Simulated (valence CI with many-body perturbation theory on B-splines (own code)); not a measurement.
# Og⁸⁵⁺: calculated level list

Computed by relativistic CI+MBPT: five valence electrons over a frozen Dirac-Fock core [Ar] 3d10, radial functions for each j: 9 s, 9 p, 8 d, 6 f, 3 g, 1 h, with the one-electron correlation potential Σ1, the two-electron term Σ2, the three-electron term Σ3, Breit, model QED; selected CI, second order for the rest, scaled by the run's own slope (own B-spline code, finite nucleus).

No measured spectrum was set against this ion. As an estimate, large intervals hold to a few tenths of a per cent, small ones and those within an open d or f shell to about a per cent. Among the levels kept, up to 770 cm⁻¹ of a level comes from second order outside the variational space, and about a tenth of that is noise between levels of different J, which matters for small intervals. The start configuration was taken from a lighter ion of the sequence.

Levels 1 to 34 of 34, with energies above the lowest level, (4s^2 4p1/2^2 4p3/2) J=3/2. "Leading %" is the weight of the configuration and term that name the level; weights of strongly mixed levels are sums over their largest components and can fall short, so below about 35 % the name and the second component can differ from the true leading terms, or belong to a minority configuration. In the jj column 3d3/2^4 stands for four electrons in 3d with j = 3/2. Lifetimes count E1, E2, E3, M1 and M2 decay at the calculated energies, and are blank where another channel may lead or the interval is too uncertain; long ones can be off by a factor of two.

```tsv
No.	Configuration	Term	J	E (eV)	Leading %	Second component	g	Lifetime	Leading jj
1	4s2 4p3	2P°	3/2	0.0	50	28 % 4s2 4p3 2D°	1.321		4s^2 4p1/2^2 4p3/2 (100 %)
2	4s2 4p2 4d	2D	3/2	323.7	44	32 % 4s2 4p2 4d 4F	0.780	11.2 ps	4s^2 4p1/2^2 4d3/2 (100 %)
3	4s2 4p2 4d	2D	5/2	558.5	37	18 % 4s2 4p2 4d 4D	1.186	333 fs	4s^2 4p1/2^2 4d5/2 (100 %)
4	4s2 4p2 4f	2F°	5/2	899.1	42	29 % 4s2 4p2 4f 4G°	0.841	443 fs	4s^2 4p1/2^2 4f5/2 (100 %)
5	4s2 4p2 4f	2F°	7/2	975.7	38	17 % 4s2 4p2 4f 4F°	1.129	1.09 ps	4s^2 4p1/2^2 4f7/2 (100 %)
6	4s2 4p3	4S°	3/2	1299.3	55	44 % 4s2 4p3 2D°	1.453	54.8 ps	4s^2 4p1/2 4p3/2^2 (100 %)
7	4s2 4p3	2D°	5/2	1308.1	100		1.182	31.1 ps	4s^2 4p1/2 4p3/2^2 (100 %)
8	4s2 4p3	2P°	1/2	1321.7	100		0.640	71.8 ps	4s^2 4p1/2 4p3/2^2 (100 %)
9	4s 4p4	4P	5/2	1524.8	66	32 % 4s 4p4 2D	1.450	94.3 fs	4s 4p1/2^2 4p3/2^2 (98 %)
10	4s 4p4	2S	1/2	1554.1	63	22 % 4s 4p4 4P	1.987	36.5 fs	4s 4p1/2^2 4p3/2^2 (95 %)
11	4s 4p4	2P	3/2	1555.4	49	31 % 4s 4p4 2D	1.177	19.2 fs	4s 4p1/2^2 4p3/2^2 (92 %)
12	4s2 4p2 4d	4F	5/2	1619.8	46	44 % 4s2 4p2 4d 2F	0.955	14.5 ps	4s^2 4p1/2 4p3/2 4d3/2 (99 %)
13	4s2 4p2 4d	4F	3/2	1622.0	40	26 % 4s2 4p2 4d 4D	0.880	244 fs	4s^2 4p1/2 4p3/2 4d3/2 (99 %)
14	4s2 4p2 4d	4D	1/2	1622.3	80	14 % 4s2 4p2 4d 2P	0.186	14.0 ps	4s^2 4p1/2 4p3/2 4d3/2 (100 %)
15	4s2 4p2 4d	2G	7/2	1630.0	58	25 % 4s2 4p2 4d 2F	0.999	35.5 ps	4s^2 4p1/2 4p3/2 4d3/2 (100 %)
16	4s2 4p2 4d	2D	5/2	1658.8	39	24 % 4s2 4p2 4d 2F	1.128	12.0 fs	4s^2 4p1/2 4p3/2 4d3/2 (99 %)
17	4s2 4p2 4d	2D	3/2	1662.8	37	27 % 4s2 4p2 4d 2P	1.176	8.20 fs	4s^2 4p1/2 4p3/2 4d3/2 (93 %)
18	4s2 4p2 4d	2P	1/2	1664.6	40	32 % 4s2 4p2 4d 4P	1.662	10.4 fs	4s^2 4p1/2 4p3/2 4d3/2 (96 %)
19	4s2 4p2 4d	4D	7/2	1839.5	49	35 % 4s2 4p2 4d 4F	1.300	65.0 ps	4s^2 4p1/2 4p3/2 4d5/2 (100 %)
20	4s 4p3 4d	4D°	5/2	1844.9	29	15 % 4s 4p3 4d 6D°	1.226	2.55 ps	4s 4p1/2^2 4p3/2 4d3/2 (99 %)
21	4s 4p3 4d	4D°	3/2	1845.7	30	18 % 4s 4p3 4d 6D°	1.226	429 fs	4s 4p1/2^2 4p3/2 4d3/2 (99 %)
22	4s 4p3 4d	4P°	1/2	1846.7	48	23 % 4s 4p3 4d 6D°	2.236	4.72 ps	4s 4p1/2^2 4p3/2 4d3/2 (99 %)
23	4s2 4p2 4d	2G	9/2	1849.8	66	34 % 4s2 4p2 4d 4F	1.170	154 ps	4s^2 4p1/2 4p3/2 4d5/2 (100 %)
24	4s2 4p2 4d	2P	3/2	1853.6	49	22 % 4s2 4p2 4d 4P	1.312	449 fs	4s^2 4p1/2 4p3/2 4d5/2 (99 %)
25	4s 4p3 4d	2F°	7/2	1855.8	28	22 % 4s 4p3 4d 4F°	1.199	3.05 ps	4s 4p1/2^2 4p3/2 4d3/2 (99 %)
26	4s2 4p2 4d	2F	5/2	1857.3	39	33 % 4s2 4p2 4d 2D	1.094	469 fs	4s^2 4p1/2 4p3/2 4d5/2 (100 %)
27	4s 4p3 4d	2D°	3/2	1873.0	36	15 % 4s 4p3 4d 4D°	1.005	35.1 fs	4s 4p1/2^2 4p3/2 4d3/2 (94 %)
28	4s2 4p2 4d	4P	5/2	1873.2	43	35 % 4s2 4p2 4d 2D	1.296	169 fs	4s^2 4p1/2 4p3/2 4d5/2 (99 %)
29	4s2 4p2 4d	2F	7/2	1877.3	69	18 % 4s2 4p2 4d 4F	1.133	193 fs	4s^2 4p1/2 4p3/2 4d5/2 (99 %)
30	4s 4p3 4d	2F°	5/2	1879.8	37	20 % 4s 4p3 4d 4G°	0.927	18.9 fs	4s 4p1/2^2 4p3/2 4d3/2 (97 %)
31	4s 4p3 4d	4D°	1/2	1882.0	44	31 % 4s 4p3 4d 2P°	0.539	22.8 fs	4s 4p1/2^2 4p3/2 4d3/2 (96 %)
32	4s2 4p2 4d	2D	3/2	1882.5	60	23 % 4s2 4p2 4d 2P	0.934	289 fs	4s^2 4p1/2 4p3/2 4d5/2 (100 %)
33	4s2 4p2 4d	2P	1/2	1884.0	55	38 % 4s2 4p2 4d 2S	1.218	245 fs	4s^2 4p1/2 4p3/2 4d5/2 (99 %)
34	4s2 4p 4d2	4G°	5/2	1950.5	48	36 % 4s2 4p 4d2 2F°	0.754	31.4 fs	4s^2 4p1/2 4d3/2^2 (97 %)
```

The ionisation energy to 4s2 4p2 3P_0 of the next ion comes out as 7580.2 eV. All 34 levels together are meant to be complete up to 1957.3 eV.

Timing: the calculation behind this needed 78 s (wall time) on one thread of Intel Xeon Platinum 8488C (Sapphire Rapids). The host was shared, so the time is rough.
